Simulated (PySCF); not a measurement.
Several orderings of computed values.

Species are written as SMILES; each is one conformer at its optimised geometry, gas phase, non-relativistic unless stated; the electronic structure was computed with PySCF and density fitting.

The conformers computed, where there is a choice (atom-mapped SMILES and torsion angles):
- `[AsH2:1][BH:2][CH:3]1[CH2:4][CH2:5][CH2:6]1`: As1–B2–C3–C4 -19°, H–As1–B2–C3 -139°, H–As1–B2–C3 -41°
- `[BH2:1][BH:2][AsH2:3]`: H–As3–B2–B1 35°, H–As3–B2–B1 132°

Question: Rank by lowest singlet excitation, highest first (TDDFT CAM-B3LYP/def2-SVPD at PBE0-D3(BJ)/def2-SVP geometries).
A. `FP(F)[SiH3]`
B. `[AsH2]BC1CCC1`
C. `BB[AsH2]`
D. `[H][As]([H])CC`
E. `FC(F)(F)[AsH2]`
F. `FP(F)Br`
G. `[O]=[Mn](=[O])(=[O])[Br]`

Answer: E (6.68 eV), D (6.26 eV), F (6.15 eV), A (4.84 eV), B (4.58 eV), C (4.44 eV), G (2.34 eV).

Question: Rank by vertical ionisation energy, highest first (ΔSCF CAM-B3LYP/def2-SVPD at PBE0-D3(BJ)/def2-SVP geometries).
A. `BB[AsH2]`
B. `[AsH2]BC1CCC1`
C. `FP(F)[SiH3]`
D. `FP(F)Br`

Answer: D (11.16 eV), C (9.76 eV), A (9.57 eV), B (9.15 eV).

By how much do the two ends of that ranking differ?

By 2.01 eV, between `FP(F)Br` and `[AsH2]BC1CCC1`.

Question: Rank by dipole moment, lowest first (CAM-B3LYP/def2-SVPD at PBE0-D3(BJ)/def2-SVP geometries).
A. `[O]=[Mn](=[O])(=[O])[Br]`
B. `BB[AsH2]`
C. `FP(F)Br`
D. `FP(F)[SiH3]`

Answer: B (0.39 D), A (0.56 D), C (1.11 D), D (1.95 D).

Give the two extremes of that set in atomic units.

`BB[AsH2]`: 0.15 au; `FP(F)[SiH3]`: 0.77 au.

Question: Rank by lowest triplet excitation (Tamm–Dancoff), lowest first (TDA CAM-B3LYP/def2-SVPD at PBE0-D3(BJ)/def2-SVP geometries).
A. `FP(F)Br`
B. `FP(F)[SiH3]`
C. `[AsH2]BB`
D. `[H][As]([H])CC`
E. `[AsH2]BC1CCC1`

Answer: C (3.58 eV), E (3.78 eV), B (3.97 eV), A (4.74 eV), D (5.34 eV).

By how much do the two ends of that ranking differ?

By 1.76 eV, between `[H][As]([H])CC` and `BB[AsH2]`.

Question: Rank by electronic spatial extent ⟨r²⟩ about the centre of nuclear charge, lowest first (CAM-B3LYP/def2-SVPD at PBE0-D3(BJ)/def2-SVP geometries).
A. `[O]=[Mn](=[O])(=[O])[Br]`
B. `FP(F)Br`
C. `FP(F)[SiH3]`
D. `C1CCC1B[AsH2]`
E. `BB[AsH2]`

Answer: E (389 bohr²), C (498 bohr²), B (576 bohr²), A (753 bohr²), D (1249 bohr²).

Question: Rank by HOMO–LUMO gap, lowest first (CAM-B3LYP/def2-SVPD at PBE0-D3(BJ)/def2-SVP geometries).
A. `FP(F)Br`
B. `[AsH2]BC1CCC1`
C. `FC(F)(F)[AsH2]`
D. `BB[AsH2]`
E. `[O]=[Mn](=[O])(=[O])[Br]`
F. `FP(F)[SiH3]`
G. `[H][As]([H])CC`

Answer: E (6.11 eV), D (7.77 eV), B (8.01 eV), F (8.84 eV), G (9.41 eV), A (9.56 eV), C (10.17 eV).

Run times: 7 timed runs behind this (TDDFT CAM-B3LYP/def2-SVPD; inputs of 4 to 16 atoms) took 11 s to 1.9 min of wall time each (median 20 s), on one thread of Arm Neoverse N1 or Arm Neoverse V1 (where recorded). Some hosts were shared with other jobs.
